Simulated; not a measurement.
Question: The astatine anion At-, [Rn], held by a Watson sphere: a shell of charge +0.87 at radius R that stands for the Madelung well of a crystal (potential energy -0.87/R inside, -0.87/r outside, in hartree with lengths in bohr). Calculated with a radial shooting solver on a logarithmic mesh with Libxc functionals: scalar-relativistic Kohn-Sham, LB94 model potential, spin-unpolarised, spherical densities, finite nucleus; Fermi nuclear charge, rms radius of each element as measured or else 0.836 A^(1/3) + 0.57 fm. Response by self-consistent Sternheimer equations with the Hartree and adiabatic LDA kernel, the relativistic mass of each level held fixed and spin-orbit coupling left out. The sphere does not respond.

| R (bohr) | e(5d) (eV) | e(6s) (eV) | e(6p) (eV) | <r> 6p (bohr) | sum of <r^2> (bohr^2) | X-ray form factor at sin(theta)/lambda = 0.1 1/angstrom | alpha (bohr^3) |
|---|---|---|---|---|---|---|---|
| 3.04 | -43.971 | -23.003 | -10.024 | 2.652 | 84.72 | 80.769 | 46.95 |
| 4.38 | -42.769 | -21.653 | -8.720 | 2.731 | 88.20 | 80.658 | 58.92 |
| 4.77 | -42.456 | -21.327 | -8.389 | 2.742 | 88.76 | 80.644 | 61.58 |
| 4.84 | -42.403 | -21.271 | -8.332 | 2.744 | 88.84 | 80.642 | 62.01 |
| 5.09 | -42.216 | -21.080 | -8.138 | 2.749 | 89.11 | 80.636 | 63.44 |
| 6.21 | -41.498 | -20.352 | -7.400 | 2.762 | 89.81 | 80.623 | 67.84 |
| 6.22 | -41.492 | -20.346 | -7.395 | 2.762 | 89.82 | 80.623 | 67.87 |

Estimate the row for R = 4.48 bohr.

Answer: e(5d) (eV) -42.687; e(6s) (eV) -21.566; e(6p) (eV) -8.632; <r> 6p (bohr) 2.734; sum of <r^2> (bohr^2) 88.36; X-ray form factor at sin(theta)/lambda = 0.1 1/angstrom 80.653; alpha (bohr^3) 59.64.

Time and hardware: 8 timed runs behind this took 0.25 to 0.29 s of wall time each (median 0.27 s), on one thread (processor not recorded).
